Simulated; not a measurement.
The numbers below are computed, except where a source is named.
Problem. Coulomb parameter of the 4d shell of the palladium ion Pd3+ in the model configuration [Kr] 4d6 5p1, as a second difference U = [E(n + 0.5) + E(n - 0.5) - 2 E(n)] / (0.5)^2 with all orbitals relaxed. "Bare": the charge of the atom changes with n. "Screened": the 5p shell takes up the change at fixed total charge, which measures U(4d,4d) + U(5p,5p) - 2 U(4d,5p). Level of theory: Dirac Kohn-Sham, PBE, spin-unpolarised, spherical densities, point nucleus; open shells are shared between the two j in proportion to 2j + 1 (a radial shooting solver on a logarithmic mesh with Libxc functionals). Estimate both.

Solution. U(bare) = 15.248 eV, U(screened by 5p) = 3.284 eV.

Run times: 5 timed runs behind this needed 0.18 to 0.19 s of wall time each (median 0.19 s), on one thread (processor not recorded).
